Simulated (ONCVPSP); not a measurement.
Md: one change to an ONCV potential, before and after

- Element: mendelevium
- Generator: ONCVPSP 4.0.1
- Type: optimised norm-conserving Vanderbilt (ONCV)
- Functional: LDA (Perdew-Wang 92)
- Relativity: non-relativistic
- Frozen core: [Xe] 4f14
- Valence charge: 33
- Reference configuration: 5d10 5f13 6s2 6p6 7s1.5 (charge +0.5)
- Partial waves: 6s+7s: rc 2.70 bohr, ncon 3, nbas 8, qcut 3.7 1/bohr, 2 projectors; 6p: rc 2.80 bohr, ncon 4, nbas 8, qcut 4 1/bohr, 2 projectors, debl 2.4 Ha; 5d: rc 0.95 bohr, ncon 3, nbas 8, qcut 20.2 1/bohr, 3 projectors, debl 0.8 Ha; 5f: rc 0.90 bohr, ncon 5, nbas 9, qcut 13.2 1/bohr, 3 projectors, debl 0.3 Ha
- Local potential: polynomial inside 0.60 bohr (lpopt 1, dvloc0 2 Ha)
- Core correction: Teter function, fcfact 2, rcfact 1.6

In the d channel the program set the typed energies aside and used -5.453, 0.250, 1.050 Ha. In the f channel the program set the typed energies aside and used -0.658, 0.250, 0.550 Ha.

Change: d: rc 1.14.

Cutoffs: the cutoffs (Ha) at which the residual kinetic energy of the hardest occupied pseudo-wave falls to 1 and 0.1 mHa per electron; they do not see the model core or the augmentation charge, which bear on the density cutoff. Errors are all-electron minus pseudo energies relative to the spin-unpolarised reference configuration.

Q: What does the change do?

A: The potential gets neither clearly harder nor softer (214 Ha and 387 Ha → 214 Ha and 387 Ha); the bound ghosts move from f, p, s to d, f, p, s; the errors of the 4 common tests hardly move.

```tsv
quantity	base	changed
cutoff, loose	214 Ha	214 Ha
cutoff, tight	387 Ha	387 Ha
loose cutoff by channel	s 3.1 Ha, p 5.8 Ha, d 129 Ha, f 214 Ha	s 3.1 Ha, p 5.8 Ha, d 105 Ha, f 214 Ha
bound ghosts	s, p, f	s, p, f, d
GHOST(+) flags under 300 eV	p at 81.3 eV	p at 81.3 eV
error for 5d10 5f13 6s2 6p6 7s2, meV [ΔE -2.30 eV]	-0.1	-0.1
error for 5d10 5f13 6s2 6p6 7s1, meV [ΔE 3.47 eV]	+0.1	+0.1
error for 5d10 5f13 6s2 6p6 7s0, meV [ΔE 14.07 eV]	-0.3	-0.3
error for 5d10 5f13 6s2 6p6 6d1 7s1, meV [ΔE -0.96 eV]	-1.4	-1.4
s: phases at 2.75 bohr within 0.05 rad from the reference energy up to (Ha; the scan ends near 5)	2.6	2.6
p: phases at 2.85 bohr within 0.05 rad from the reference energy up to (Ha; the scan ends near 5)	2.8	2.8
f: phases at 0.91 bohr within 0.05 rad from the reference energy up to (Ha; the scan ends near 5)	to the end of the scan	to the end of the scan
rms error of d²Exc/dni dnj with the model core, mHa	2.52	2.51
```

 A true bound ghost makes a file unfit for plane-wave use even where its test errors are small: the radial tests pick states by their node count and pass the ghost by.

Timing: of two timed runs behind this, the shorter needed 8 s of wall time and the longer 8.1 s, on one thread (processor not recorded).
